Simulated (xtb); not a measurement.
Input for xtb:
```
$ xtb mol.xyz --gfn 1 --chrg 1 --gbsa chcl3 --json

# file mol.xyz
4

I     -2.09450792    -0.20477905     0.01661732
Si    -0.02314993     1.01325078    -0.01259725
I      2.10168311    -0.10927252    -0.01271287
H     -0.05618633     2.45922260    -0.03057432
```

Task: What total energy does xtb 6.7.1 with GFN1-xTB with GBSA(chcl3) give?

Result: -10.0123 Eh

Task: What is the computed partial charges in atom order (GFN1-xTB with GBSA(chcl3))?

Result: I1 0.16, Si2 0.60, I3 0.16, H4 0.08

Task: Predict the HOMO-LUMO gap from GFN1-xTB with GBSA(chcl3).

Result: 4.61 eV
